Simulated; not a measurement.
Results of a calculation; reference values are marked as such.
Es4+, 95 electrons, occupied as [Rn] 5f8 7p1 (not the ground configuration).

Code: a radial shooting solver on a logarithmic mesh with Libxc functionals. Model: non-relativistic Kohn-Sham, PBE, spin-polarised, spherical densities, point nucleus; open shells are filled with parallel spins first (spin-orbit coupling, left out, can overturn this in heavy ions); relativity is left out, which matters for an element this heavy.

Energy parts (hartree):
total: -30544.8733
kinetic: 30539.2985
electron-nucleus: -72281.3379
Hartree: 11686.3998
exchange-correlation: -489.2337

Orbitals (lengths in bohr, moments of r in powers of bohr; <r^-3> diverges for s and p1/2; r(max) is where P^2 peaks):
orbital  occ.  eigenvalue (hartree)  <r^-3>   r(max)   <1/r>      <r^2>
1s up       1             -4301.332       -  0.01014   98.44  0.0003113
1s down     1             -4301.332       -  0.01014   98.44  0.0003113
2s up       1             -758.9364       -  0.05475   23.42   0.004753
2s down     1             -758.9324       -  0.05475   23.42   0.004753
2p up       3             -736.1923   35380  0.04233   23.47   0.003483
2p down     3             -736.1898   35380  0.04233   23.47   0.003483
3s up       1             -197.4364       -   0.1473   9.282    0.02832
3s down     1             -197.3875       -   0.1473   9.283    0.02832
3p up       3             -186.1280    8139   0.1378   9.252    0.02573
3p down     3             -186.0829    8141   0.1378   9.253    0.02573
3d up       5             -164.9958    1494   0.1070   9.212    0.01933
3d down     5             -164.9624    1494   0.1070   9.213    0.01933
4s up       1             -53.20849       -   0.3181   4.268     0.1239
4s down     1             -53.19012       -   0.3181   4.268     0.1239
4p up       3             -47.84987    2180   0.3141   4.196     0.1234
4p down     3             -47.83018    2180   0.3141   4.196     0.1234
4d up       5             -37.82210   371.3   0.3005   4.057     0.1202
4d down     5             -37.79842   371.3   0.3006   4.057     0.1201
4f up       7             -23.82321   99.73   0.2511   3.848     0.1081
4f down     7             -23.78570   99.72   0.2513   3.848     0.1080
5s up       1             -13.30915       -   0.6409   2.032     0.5011
5s down     1             -13.15680       -   0.6399   2.038     0.4994
5p up       3             -11.12767   557.0   0.6564   1.946     0.5384
5p down     3             -10.97085   560.8   0.6552   1.951     0.5366
5d up       5              -7.24892   81.56   0.6929   1.756     0.6419
5d down     5              -7.08493   82.09   0.6913   1.760     0.6409
6s up       1              -3.24709       -    1.332  0.9050      2.277
6s down     1              -3.15632       -    1.344  0.8910      2.329
5f up       7              -2.61240   13.83   0.7949   1.356      1.069
6p up       3              -2.57411   103.7    1.432  0.8231      2.723
6p down     3              -2.49939   98.74    1.448  0.8090      2.791
5f down     1              -2.45402   13.68   0.7935   1.346      1.098
7p up       1              -1.00661   22.38    3.211  0.3756      12.48
7p down     0              -0.95167   23.40    3.188  0.3820      12.20

The highest occupied level is 7p up at -27.391 eV. The spin density at the nucleus is -0.446 e/bohr^3 (1s -0.027, 2s -0.556, 3s -1.196, 4s -0.090, 5s -3.896, 6s 5.319). The electron density at the nucleus is 7.021e+05 e/bohr^3.

The run behind this needed 0.36 s on one thread (processor not recorded).
